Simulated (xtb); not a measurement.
Si(H)2(vinyl)(OMe) (C3H8OSi), SMILES C=C[SiH2]OC. All values are semi-empirical tight-binding results from xtb (GFN2-xTB unless named), good for trends rather than for accurate numbers. Coordinates come from a GFN2-xTB optimisation. Other conformers were not sampled.

Optimised geometry:

Bonds (Å): Si1–C2 1.875, Si1–O4 1.623, Si1–H6 1.471, Si1–H7 1.471, C2–C3 1.323, C2–H8 1.083, C3–H9 1.080, C3–H10 1.077, O4–C5 1.393, C5–H11 1.093, C5–H12 1.091, C5–H13 1.093. Bond angles (°): C2–Si1–O4 103.4, C2–Si1–H6 111.7, C2–Si1–H7 111.7, O4–Si1–H6 111.1, O4–Si1–H7 111.1, H6–Si1–H7 107.9, Si1–C2–C3 125.8, Si1–C2–H8 115.4, C3–C2–H8 118.8, C2–C3–H9 122.8, C2–C3–H10 121.0, H9–C3–H10 116.2, Si1–O4–C5 128.2, O4–C5–H11 111.0, O4–C5–H12 108.1, O4–C5–H13 110.9, H11–C5–H12 109.1, H11–C5–H13 108.5, H12–C5–H13 109.1.
Charge 0, spin multiplicity 1.

```json
{
 "point_group_as_xtb_finds_it": "Cs",
 "orbital_gap": "4.61 eV",
 "dipole_moment": "1.11 D",
 "zero_point_energy": "61.9 kcal/mol",
 "G − E(el) at 298.15 K (modified RRHO)": "41.8 kcal/mol",
 "static polarisability (D4 model)": "71.9 bohr³",
 "solvation energy, GFN2-xTB/ALPB(water)": "-0.5 kcal/mol",
 "solvation energy, GFN2-xTB/ALPB(ether)": "-4.5 kcal/mol"
}
```

Give the atomic charges and the Wiberg bond orders between heavy atoms. (The exact figures need the calculation; the answer reports its results.)

charges (e) Si1 0.50, C2 -0.13, C3 -0.07, O4 -0.36, C5 0.04, H6 -0.09, H7 -0.09, H8 0.01, H9 0.03, H10 0.04, H11 0.03, H12 0.05, H13 0.03. Bond orders Si1–C2 0.89, C2–C3 2.00, Si1–O4 1.15, O4–C5 1.00.
